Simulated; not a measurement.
Exchange energies: the exact (Fock) value of the Kohn-Sham orbitals and density-functional approximations, in hartree. Species: Bi [Hg] 6p3; Ga+ [Ar] 3d10 4s2. All-electron calculation, non-relativistic Kohn-Sham, exchange-only B88, spin-polarised, spherical densities, point nucleus. Program: a radial shooting solver on a logarithmic mesh with Libxc functionals. Every spin shell is full or empty, so the densities are truly spherical. Functionals are evaluated on that one density, not self-consistently.

functional        Bi       Ga+
exact       -366.084  -73.1432
LDA          -352.34   -69.026
RPBE         -365.19   -73.263
PW91         -366.18   -73.368
AM05         -353.03   -69.401
SOGGA        -359.52   -71.384
TPSS         -364.43   -73.316
SCAN         -366.23   -73.461
r2SCAN       -365.37   -73.275

Cost: of two timed runs behind this, the shorter needed 0.12 s of wall time and the longer 0.22 s, on one thread (processor not recorded).
